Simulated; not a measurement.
Reactions of CH3AlO2, SMILES `O=[CH][AlH][OH]`.

Computed with an electronic-structure code on PBE0-D4/def2-TZVP structures; ΔE is electronic, products minus reactants. CCSD(T)/CBS adds triple-zeta CCSD(T) − MP2 to the extrapolated MP2 energy (def2 sets, frozen cores). This one scheme is used for every species, atoms too. DFT in def2-TZVPP. Open shells (•) are unrestricted, without spin–orbit coupling. Spin–orbit coupling would lower the free atoms: a little for Al, C, O. Bonds to Ge, Se, Zn are less sure, by a few kJ/mol each and by 10 to 20 or more in all where they break to atoms, as the def2 sets lack core-valence functions. Scalar relativity is left out up to krypton. Each species was taken in one conformer, which may not be the lowest.

```tsv
reaction	CCSD(T)/CBS(def2) (kcal/mol)
`O=[CH][AlH][OH]` + `[GeH3][SeH]` → `O=C[Se][GeH3]` + `[OH][AlH2]`	?
`O=[CH][AlH][OH]` + `C[CH]1[S][GeH2]1` → `[CH3][AlH][CH]=O` + `O[CH]1[S][GeH2]1`	?
`O=[CH][AlH][OH]` + `[F][ZnH]` → `[OH][AlH][Zn][F]` + `C=O`	?
`O=[CH][AlH][OH]` → Al• + C• + 3 H• + 2 O•	623.8
`O=[CH][AlH][OH]` + NH₃ → `[NH2][AlH][CH]=O` + H₂O	9.6
`O=[CH][AlH][OH]` + H₂S → `[OH][AlH][SH]` + `C=O`	-32.0
`O=[CH][AlH][OH]` + HCl → `[OH][AlH][Cl]` + `C=O`	-45.0
`O=[CH][AlH][OH]` + H–F → `O=[CH][AlH][F]` + H₂O	-11.2
`O=[CH][AlH][OH]` + CH₄ → `[CH3][AlH][CH]=O` + H₂O	35.0
`O=[CH][AlH][OH]` + `N[SiH2]CCl` → `N[SiH](C=O)CCl` + `[OH][AlH2]`	-1.4
```

(1) Fill in the missing values. (Estimate.)

Largest T1 diagnostic: 0.018, for Al•.

Answers

(1) The program gave: `O=[CH][AlH][OH]` + `[GeH3][SeH]` → `O=C[Se][GeH3]` + `[OH][AlH2]`: -6.5 kcal/mol; `O=[CH][AlH][OH]` + `C[CH]1[S][GeH2]1` → `[CH3][AlH][CH]=O` + `O[CH]1[S][GeH2]1`: +49.4 kcal/mol; `O=[CH][AlH][OH]` + `[F][ZnH]` → `[OH][AlH][Zn][F]` + `C=O`: -14.8 kcal/mol.

Wall-clock times of runs on species here (2 to 12 atoms): PBE0-D4/def2-TZVPP single point (22 runs), 0.15 to 3.8 s each on 2 to 4 threads, plus one NVIDIA H100 GPU for one of the runs; PBE0-D4/def2-TZVP vibrational analysis (18 runs), 0.8 s to 2.2 min each on 2 to 4 threads. They ran on various AMD EPYC, Arm Neoverse and Intel Xeon processors (where recorded). Some hosts and some GPUs were shared, so the times are rough. The program was a development build.
